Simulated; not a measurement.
Results of a calculation; reference values are marked as such.
Correlation energies from several functionals, in hartree. Species: Ga+ [Ar] 3d10 4s2; Am2+ [Rn] 5f7; Ga3+ [Ar] 3d10. Code: a radial shooting solver on a logarithmic mesh with Libxc functionals. Model: non-relativistic Kohn-Sham, PBE, spin-polarised, spherical densities, point nucleus. Every spin shell is full or empty, so the densities are truly spherical. Functionals are evaluated on that one density, not self-consistently.

| functional | Ga+ | Am2+ | Ga3+ |
|---|---|---|---|
| PW92 | -2.7139 | -9.9571 | -2.6247 |
| PZ | -2.7101 | -9.9609 | -2.6205 |
| Wigner | -1.5957 | -4.9735 | -1.5079 |
| PBE | -1.4311 | -5.9408 | -1.3861 |
| PBEsol | -1.6411 | -6.6259 | -1.5834 |
| LYP | -1.4571 | -5.1168 | -1.3899 |
| P86 | -1.6283 | -6.6562 | -1.5686 |
| PW91 | -1.5554 | -6.3633 | -1.5068 |
| AM05 | -2.5003 | -9.4194 | -2.4223 |
| OP (B88) | -1.4037 | -5.0377 | -1.3566 |
| TPSS | -1.4354 | -5.9378 | -1.3891 |
| revTPSS | -1.4585 | -5.9815 | -1.4081 |
| SCAN | -1.4501 | -5.9934 | -1.3840 |
| r2SCAN | -1.4596 | -6.0045 | -1.3917 |
| B95 | -1.7215 | -7.4249 | -1.6707 |

Time and hardware: 3 timed runs behind this took 0.23 to 0.47 s of wall time each, on one thread (processor not recorded).
